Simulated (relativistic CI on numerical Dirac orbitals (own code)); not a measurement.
# Electric-dipole transitions in Fr⁴⁸⁺

Computed by Dirac-Coulomb-Breit CI, orbitals from a KLI potential per configuration, model QED, unscaled Slater integrals (own radial code, finite nucleus).

CI space (outside the closed core [Ar] 3d10): 4s²4p⁶4d³, 4s²4p⁶4d²4f, 4s²4p⁵4d⁴, 4s²4p⁵4d³4f, 4s4p⁶4d⁴, 4s4p⁶4d³4f, 4s²4p⁶4d²5s, 4s²4p⁶4d4f5s, 4s²4p⁶4d²5p, 4s²4p⁶4d²5d, 4s²4p⁵4d³5s, 4p⁶4d⁴4f, 4s²4p⁶4d²5f, 4s²4p⁵4d³5p, 4s4p⁶4d²4f5s, 4s²4p⁶4d²5g, 4s²4p⁶4d5s5p, 4s4p⁶4d³5s, 4s²4p⁶4d²6s, 4s²4p⁶4d²6p, 4s²4p⁶4d²6f, 4s²4p⁶4d²7p, 4s²4p⁶4d4f², 4s²4p⁶4f³, 4s²4p⁵4d4f³, 4s4p⁶4d4f³, 4s²4p⁶4f²5s, 4s²4p⁶4d5s², 4s²4p⁶4f5s², 4s²4p⁵4d4f5s², 4s4p⁶4d4f5s², 4s²4p⁶4d5p², 4s²4p⁶4f5p², 4s²4p⁵4d4f5p², 4s4p⁶4d4f5p², 4s²4p⁶5s5p². Double excitations out of closed p, d and f shells are left out; levels of such configurations are missing from the list, as are those of other unlisted configurations, and high levels can miss mixing partners. These lack a partner that the ground configuration has and come out too high: 4s²4p⁶4d²5p, 4s²4p⁶4d²5d, 4s²4p⁵4d³5s, 4s²4p⁶4d²5f, 4s²4p⁵4d³5p.

```
λ vac (Å)                  Lower                      Upper   A (s⁻¹)  log gf  S velocity/length
   26.626    4s²4p⁶4d³ ²H9/2 [4]     4s²4p⁵4d⁴ ²F°7/2 [238]  6.06e+12    0.71               0.86
   26.775    4s²4p⁶4d³ ⁴F9/2 [9]    4s²4p⁵4d⁴ ²H°11/2 [323]  2.25e+12    0.46               0.81
   26.776    4s²4p⁶4d³ ⁴F9/2 [9]     4s²4p⁵4d⁴ ⁴D°7/2 [322]  4.15e+12    0.55               0.84
   26.951    4s²4p⁶4d³ ⁴F7/2 [8]     4s²4p⁵4d⁴ ²F°5/2 [300]  4.24e+12    0.44               0.85
   27.016   4s²4p⁶4d³ ⁴P5/2 [12]     4s²4p⁵4d⁴ ⁴D°7/2 [322]  4.44e+12    0.59               0.81
   27.035  4s²4p⁶4d³ ²H11/2 [13]     4s²4p⁵4d⁴ ²G°9/2 [324]  5.63e+12    0.79               0.88
   27.059  4s²4p⁶4d³ ²H11/2 [13]    4s²4p⁵4d⁴ ²H°11/2 [323]  7.06e+12    0.97               0.80
   27.117    4s²4p⁶4d³ ⁴F3/2 [1]     4s²4p⁵4d⁴ ⁴D°1/2 [218]  9.69e+12    0.33               0.83
   27.927    4s²4p⁶4d³ ²G7/2 [5]     4s²4p⁵4d⁴ ²G°7/2 [223]  2.74e+12    0.41               0.85
   27.931    4s²4p⁶4d³ ⁴F5/2 [2]     4s²4p⁵4d⁴ ⁴D°3/2 [220]  3.58e+12    0.22               0.84
   27.953    4s²4p⁶4d³ ²H9/2 [4]     4s²4p⁵4d⁴ ²H°9/2 [222]  4.33e+12    0.71               0.83
   37.275    4s²4p⁶4d³ ⁴F3/2 [1]    4s²4p⁶4d²4f ²F°5/2 [95]  3.51e+12    0.64               0.87
   37.429    4s²4p⁶4d³ ⁴F5/2 [2]   4s²4p⁶4d²4f ⁴G°7/2 [159]  1.50e+12    0.40               0.88
   37.436    4s²4p⁶4d³ ²G7/2 [5]   4s²4p⁶4d²4f ²H°9/2 [169]  2.38e+12    0.70               0.88
   37.459    4s²4p⁶4d³ ⁴F5/2 [2]   4s²4p⁶4d²4f ⁴G°5/2 [158]  2.27e+12    0.46               0.85
   37.593    4s²4p⁶4d³ ⁴P3/2 [3]   4s²4p⁶4d²4f ⁴D°3/2 [162]  2.41e+12    0.31               0.87
   37.597    4s²4p⁶4d³ ²H9/2 [4]  4s²4p⁶4d²4f ²I°11/2 [167]  8.58e+11    0.34               0.93
   37.636    4s²4p⁶4d³ ⁴F3/2 [1]    4s²4p⁶4d²4f ²D°3/2 [91]  2.82e+12    0.38               0.87
   37.784    4s²4p⁶4d³ ²H9/2 [4]  4s²4p⁶4d²4f ²H°11/2 [164]  2.93e+12    0.88               0.91
   38.051    4s²4p⁶4d³ ²G7/2 [5]   4s²4p⁶4d²4f ⁴G°7/2 [159]  1.46e+12    0.40               0.84
   38.302    4s²4p⁶4d³ ⁴F7/2 [8]   4s²4p⁶4d²4f ²F°7/2 [197]  1.51e+12    0.42               0.86
   38.542    4s²4p⁶4d³ ⁴F7/2 [8]   4s²4p⁶4d²4f ⁴G°9/2 [195]  1.54e+12    0.53               0.88
   38.614    4s²4p⁶4d³ ²D5/2 [7]     4s²4p⁵4d⁴ ²D°5/2 [172]  2.43e+12    0.51               0.82
   38.769    4s²4p⁶4d³ ⁴F9/2 [9]  4s²4p⁶4d²4f ⁴G°11/2 [196]  1.74e+12    0.67               0.92
   38.856    4s²4p⁶4d³ ⁴F9/2 [9]   4s²4p⁶4d²4f ⁴G°9/2 [195]  1.57e+12    0.55               0.84
   39.012  4s²4p⁶4d³ ²H11/2 [13]  4s²4p⁶4d²4f ²I°13/2 [199]  2.48e+12    0.90               0.96
   39.175   4s²4p⁶4d³ ²F7/2 [15]   4s²4p⁶4d²4f ²G°9/2 [203]  2.39e+12    0.74               0.91
   40.047    4s²4p⁶4d³ ²H9/2 [4]   4s²4p⁶4d²4f ²G°9/2 [131]  1.26e+12    0.48               0.84
   42.647   4s²4p⁶4d³ ²G9/2 [17]   4s²4p⁶4d²4f ²G°9/2 [210]  1.82e+12    0.70               0.85
   42.827   4s²4p⁶4d³ ²G9/2 [17]  4s²4p⁶4d²4f ²H°11/2 [208]  1.45e+12    0.68               0.99
```

Terms are leading LS components. Brackets give the number of a level in order of energy, since labels repeat. The list gives strong lines, with weight on those to low levels, among the lowest 400 of 9541 levels, so that lines to higher ones, which can be the strongest, are missing. Levels whose partners in the same complex of configurations lie outside the list can be far off, and so can their lines. Rates are taken at the computed energies, electric ones in the length gauge. A velocity-to-length ratio far from 1 marks an uncertain rate.

At this charge energies of transitions that change n are usually good to better than 1 %, and those within a shell (Δn = 0) to a few per cent.

LS names give the leading component of a level, which can be under half, so a name can repeat, a term be missing and a line seem to break the LS rules.

Run time: the run behind this took 14 s of wall time on one thread of Arm Neoverse V1. The host was shared, so the time is rough.
